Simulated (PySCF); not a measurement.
At⁷⁹⁺: ionisation energy

At⁷⁹⁺ [He] 2s2 2p2 [2p1/2^2, M_J = 0] → At⁸⁰⁺ [He] 2s2 2p1 [2p1/2^1, M_J = 1/2], as a difference of total energies. All numbers are calculated (PySCF 2.14, the two-component X2C-1e Hamiltonian, in an even-tempered Gaussian basis (16 s from 73 bohr⁻², ratio 2.4; 13 p from 94 bohr⁻², ratio 2.4; 5 d from 300 bohr⁻², ratio 2.6; 4 f from 460 bohr⁻², ratio 2.6)). Correlated levels: nothing frozen; the 22 highest virtual spinors dropped. "Screened" scales the spin-orbit matrix elements by Boettger's factors to mimic the two-electron term; Breit and QED terms are absent.

```json
{"method": "GHF (spin-free)", "ionisation energy (eV)": "23665.4"}
{"method": "GMP2 (spin-free)", "ionisation energy (eV)": "23665.8"}
{"method": "GHF (screened spin-orbit)", "ionisation energy (eV)": "25626.2"}
{"method": "GMP2 (screened spin-orbit)", "ionisation energy (eV)": "25628.3"}
```

How much does correlation contribute at GMP2 (screened spin-orbit)?

25628.3 − (25626.2) = 2.1 eV, measured against GHF (screened spin-orbit).

For this ion Breit and QED terms and the two-electron picture change, all absent here, outweigh the correlation shift from GHF to GMP2.

The spin-free rows relax to the high-spin LS determinant and lack the spin-orbit shift.

The labels give the starting determinants; with spin-orbit coupling the two ends relaxed to ⟨J²⟩ = 0.00, ⟨L²⟩ = 1.33, ⟨S²⟩ = 1.33 and ⟨J²⟩ = 0.75, ⟨L²⟩ = 2.00, ⟨S²⟩ = 0.75.

For comparison: 25580 ± 140 eV (theoretical estimate listed by NIST; NIST Atomic Spectra Database, ionization energies).
